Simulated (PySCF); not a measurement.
Input and output of a core-ionisation job on (EtZn-mu-Cl)2, C4H10Cl2Zn2.

Computed with delta-SCF UKS SCAN, pcX-2 on the ionised atom (unc-x2c-TZVPall on a metal), pcseg-1 elsewhere, spin-free X2C (PySCF 2.14.0).

Input of the driver that calls PySCF (job settings, then Cartesian coordinates in Å):

```
{"job": {"kind": "xps", "metal_2p": true}, "charge": 0, "multiplicity": 1}
Zn    -1.6263     0.4769     0.6746
C     -2.4764     1.3387     2.2190
C     -1.5067     2.0761     3.1399
Cl    -0.8004    -1.6279     0.1128
Zn     0.2499    -0.6189    -1.7387
C      1.6751    -1.3189    -2.8854
C      2.7839    -2.0102    -2.0965
Cl    -0.9064     1.3632    -1.3930
H     -3.2367     2.0360     1.8280
H     -3.0273     0.5649     2.7798
H     -2.0286     2.5595     3.9845
H     -0.7538     1.4010     3.5781
H     -0.9559     2.8710     2.6112
H      1.2190    -2.0187    -3.6064
H      2.0784    -0.4849    -3.4833
H      3.2992    -1.3164    -1.4123
H      3.5588    -2.4378    -2.7565
H      2.3978    -2.8368    -1.4782
```

The driver printed:

```
ground state, core basis on atom 0 (Zn), 268 functions
  cycle   1  E = -4669.49651558  |g| = 1.58e+00
  cycle   2  E = -4668.61212813  |g| = 3.02e+00
  cycle   3  E = -4669.84475708  |g| = 4.27e-01
  cycle   4  E = -4669.85715372  |g| = 2.69e-01
  cycle   5  E = -4669.86514251  |g| = 6.09e-02
  cycle   6  E = -4669.86568461  |g| = 1.93e-02
  cycle   7  E = -4669.86578095  |g| = 5.63e-03
  cycle   8  E = -4669.86578867  |g| = 1.23e-03
  cycle   9  E = -4669.86578956  |g| = 6.57e-04
  cycle  10  E = -4669.86578904  |g| = 2.09e-04
  E(ground) = -4670.10782778 Eh
hole in Zn 2p of atom 0
  cycle   1  E = -4630.75968581  |g| = 4.39e+00
  cycle   2  E = -4624.97504799  |g| = 5.55e+00
  cycle   3  E = -4623.40109610  |g| = 2.87e+00
  cycle   4  E = -4631.31731351  |g| = 9.45e-01
  cycle   5  E = -4631.70238406  |g| = 5.26e-01
  cycle   6  E = -4631.83579504  |g| = 1.65e-01
  cycle   7  E = -4631.84637391  |g| = 8.89e-02
  cycle   8  E = -4631.84997112  |g| = 2.84e-02
  cycle   9  E = -4631.85041646  |g| = 8.11e-03
  cycle  10  E = -4631.85043834  |g| = 3.32e-03
  cycle  11  E = -4631.85044004  |g| = 1.17e-03
  cycle  12  E = -4631.85044362  |g| = 3.20e-04
  E(ion) = -4632.08191758 Eh   <S^2> = 0.7519   hole on atom = 1.000   binding energy = 1034.738 eV
  2p3/2 = 1026.593 eV   2p1/2 = 1050.743 eV
ground state, core basis on atom 1 (C), 235 functions
  cycle   1  E = -4666.20004328  |g| = 1.90e-01
  cycle   2  E = -4666.18507804  |g| = 3.71e-01
  cycle   3  E = -4666.20497427  |g| = 1.32e-02
  cycle   4  E = -4666.20497457  |g| = 1.37e-02
  cycle   5  E = -4666.20502066  |g| = 2.20e-03
  cycle   6  E = -4666.20502494  |g| = 2.25e-04
  E(ground) = -4666.59577786 Eh
hole in C 1s of atom 1
  cycle   1  E = -4654.96561143  |g| = 1.51e+00
  cycle   2  E = -4652.80064837  |g| = 2.25e+00
  cycle   3  E = -4655.34285590  |g| = 6.03e-01
  cycle   4  E = -4655.48543028  |g| = 3.78e-01
  cycle   5  E = -4655.55185650  |g| = 1.16e-01
  cycle   6  E = -4655.55746148  |g| = 2.98e-02
  cycle   7  E = -4655.55781979  |g| = 1.30e-02
  cycle   8  E = -4655.55787281  |g| = 6.34e-03
  cycle   9  E = -4655.55788825  |g| = 1.73e-03
  cycle  10  E = -4655.55789058  |g| = 9.60e-04
  cycle  11  E = -4655.55789231  |g| = 4.85e-04
  E(ion) = -4655.94662247 Eh   <S^2> = 0.7705   hole on atom = 1.000   binding energy = 289.778 eV
ground state, core basis on atom 2 (C), 235 functions
  cycle   1  E = -4666.20341952  |g| = 5.76e-02
  cycle   2  E = -4666.20334598  |g| = 2.43e-02
  cycle   3  E = -4666.20335113  |g| = 2.49e-02
  cycle   4  E = -4666.20348361  |g| = 3.05e-03
  cycle   5  E = -4666.20348586  |g| = 2.14e-04
  E(ground) = -4666.59455385 Eh
hole in C 1s of atom 2
  cycle   1  E = -4654.96448041  |g| = 1.50e+00
  cycle   2  E = -4652.50367394  |g| = 2.22e+00
  cycle   3  E = -4655.29516300  |g| = 6.22e-01
  cycle   4  E = -4655.46922939  |g| = 3.34e-01
  cycle   5  E = -4655.52192941  |g| = 1.05e-01
  cycle   6  E = -4655.52730317  |g| = 2.93e-02
  cycle   7  E = -4655.52774370  |g| = 1.23e-02
  cycle   8  E = -4655.52781245  |g| = 6.39e-03
  cycle   9  E = -4655.52782762  |g| = 1.91e-03
  cycle  10  E = -4655.52783064  |g| = 1.17e-03
  cycle  11  E = -4655.52783132  |g| = 4.37e-04
  E(ion) = -4655.91762573 Eh   <S^2> = 0.7687   hole on atom = 1.000   binding energy = 290.534 eV
ground state, core basis on atom 3 (Cl), 246 functions
  cycle   1  E = -4666.38903557  |g| = 4.85e-01
  cycle   2  E = -4666.38915896  |g| = 4.72e-02
  cycle   3  E = -4666.38905590  |g| = 4.14e-02
  cycle   4  E = -4666.38934469  |g| = 1.24e-02
  cycle   5  E = -4666.38938010  |g| = 3.76e-03
  cycle   6  E = -4666.38938583  |g| = 5.23e-04
  cycle   7  E = -4666.38938340  |g| = 1.64e-04
  E(ground) = -4666.76281598 Eh
hole in Cl 1s of atom 3
  cycle   1  E = -4561.18986065  |g| = 5.47e+00
  cycle   2  E = -4561.47170695  |g| = 2.25e+00
  cycle   3  E = -4561.91105146  |g| = 1.02e+00
  cycle   4  E = -4562.35745635  |g| = 4.12e-01
  cycle   5  E = -4562.42826961  |g| = 2.37e-01
  cycle   6  E = -4562.45380878  |g| = 5.70e-02
  cycle   7  E = -4562.45491993  |g| = 2.55e-02
  cycle   8  E = -4562.45517168  |g| = 5.79e-03
  cycle   9  E = -4562.45518062  |g| = 3.23e-03
  cycle  10  E = -4562.45518536  |g| = 3.54e-04
  E(ion) = -4562.83722639 Eh   <S^2> = 0.7520   hole on atom = 1.000   binding energy = 2827.959 eV
hole in Cl 2p of atom 3
  cycle   1  E = -4658.33010890  |g| = 1.71e+00
  cycle   2  E = -4658.17530324  |g| = 1.37e+00
  cycle   3  E = -4658.69448961  |g| = 4.52e-01
  cycle   4  E = -4658.78673622  |g| = 2.25e-01
  cycle   5  E = -4658.81015879  |g| = 8.90e-02
  cycle   6  E = -4658.81322752  |g| = 2.67e-02
  cycle   7  E = -4658.81350585  |g| = 5.49e-03
  cycle   8  E = -4658.81351134  |g| = 3.40e-03
  cycle   9  E = -4658.81351995  |g| = 5.29e-04
  cycle  10  E = -4658.81351794  |g| = 1.22e-04
  E(ion) = -4659.19687220 Eh   <S^2> = 0.7518   hole on atom = 1.001   binding energy = 205.880 eV
  2p3/2 = 205.340 eV   2p1/2 = 206.994 eV
```

The program numbers atoms from 0. The cycles run on a coarser grid; E(ground) and E(ion) are re-evaluated on a finer one, so they differ from the last cycles. The 2p3/2 and 2p1/2 values come from a spin–orbit splitting computed afterwards within the 2p shell; their 2:1 mean is the average over the three 2p orbitals, so it can differ from the printed binding energy of the one hole solved. The run used up to 268 basis functions and 82 SCF iterations in all.

Hardware: 2 threads, Intel Xeon Platinum 8259CL at 2.50 GHz (x86_64), no GPU, shared host with 96 logical CPUs at a one-minute load of 28. Cost: 63 s wall, 2.6 min CPU, 1.2 GiB resident at most.

Binding energies (atoms from 0): Zn2p of atom 0 1034.64 eV (mean of the shell); C1s of atom 1 289.78 eV; C1s of atom 2 290.53 eV; Cl1s of atom 3 2827.96 eV; Cl2p of atom 3 205.89 eV (mean of the shell).

Isolated species at its PBE0-D3(BJ)/def2-SVP geometry, gas phase. Metal 2p energies of this one-determinant scheme are less reliable than its 1s energies.
